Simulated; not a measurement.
Reactions of `C[N](C)[Al]([OH])[OH]`.

Gas-phase electronic energies from the program, PBE0-D4/def2-TZVP geometries. CCSD(T)/CBS adds triple-zeta CCSD(T) − MP2 to the extrapolated MP2 energy (def2 sets, frozen cores). This one scheme is used for every species. DFT in def2-TZVPP. def2 core potentials past Kr. For Br, In, Sn outer-core shells are correlated without core-valence functions, which leaves a few kJ/mol of doubt a bond. Scalar relativity is left out up to krypton. Each species was taken in one conformer, which may not be the lowest.

```
                                                                                               reaction  CCSD(T)/CBS(def2) (kJ/mol)
              `C[N](C)[Al]([OH])[OH]` + `O[SiH2][AlH][F]` → `O[SiH2][Al]([OH])[OH]` + `C[N](C)[AlH][F]`                         -21
    `C[N](C)[Al]([OH])[OH]` + `[CH3][In]([NH2])[Cl]` → `[CH3][Al]([OH])[OH]` + `C[N](C)[In]([NH2])[Cl]`                          63
                                  `C[N](C)[Al]([OH])[OH]` + `NCCO` → `N[CH2][Al]([OH])[OH]` + `CN(C)CO`                           ?
                                           `C[N](C)[Al]([OH])[OH]` + `BF` → `[OH][AlH][OH]` + `CN(C)BF`                         -69
`C[N](C)[Al]([OH])[OH]` + `C[CH](C)[In]([OH])[SH]` → `C[CH](C)[Al]([OH])[N](C)C` + `[OH][In]([OH])[SH]`                           ?
          `C[N](C)[Al]([OH])[OH]` + `[OH][Sn][O][SiH3]` → `[OH][Al]([OH])[O][SiH3]` + `C[N](C)[Sn][OH]`                         -26
          `C[N](C)[Al]([OH])[OH]` + `[OH][In]([OH])[Br]` → `C[O][In]([OH])[Br]` + `C[NH][Al]([OH])[OH]`                          32
                                `C[N](C)[Al]([OH])[OH]` + SiH₄ → `[OH][Al]([OH])[SiH3]` + dimethylamine                           ?
                               `C[N](C)[Al]([OH])[OH]` + `C=C(O)S` → `C=C(S)OC` + `C[NH][Al]([OH])[OH]`                          11
                         `C[N](C)[Al]([OH])[OH]` + `O[SiH](O)F` → `CO[SiH](O)F` + `C[NH][Al]([OH])[OH]`                          28
```

(1) Fill in the missing values. (An estimate is asked.)

Largest T1 diagnostic: 0.017, for `C[N](C)[Sn][OH]`.

Answers

(1) Computed: `C[N](C)[Al]([OH])[OH]` + `NCCO` → `N[CH2][Al]([OH])[OH]` + `CN(C)CO`: +106.0 kJ/mol; `C[N](C)[Al]([OH])[OH]` + `C[CH](C)[In]([OH])[SH]` → `C[CH](C)[Al]([OH])[N](C)C` + `[OH][In]([OH])[SH]`: +110.3 kJ/mol; `C[N](C)[Al]([OH])[OH]` + SiH₄ → `[OH][Al]([OH])[SiH3]` + dimethylamine: +74.2 kJ/mol.

Wall times of runs on species here (4 to 22 atoms): PBE0-D4/def2-TZVPP single point (29 runs), 0.3 to 13 s each on 2 to 4 threads, plus one NVIDIA H100 GPU for 3 of the runs; PBE0-D4/def2-TZVP relaxation (29 runs), 1.9 to 79 s each on 2 to 4 threads, plus one NVIDIA H100 GPU for 6 of the runs; CCSD(T)/def2-TZVPP single point (29 runs), 0.8 s to 8.4 min each on 2 to 4 threads, plus one NVIDIA H100 GPU for 8 of the runs; PBE0-D4/def2-TZVP vibrational analysis (19 runs), 2.1 s to 4.9 min each on 2 to 4 threads. They ran on various AMD EPYC, Arm Neoverse and Intel Xeon processors (where recorded). Some hosts and some GPUs were shared, and the program was a development build.
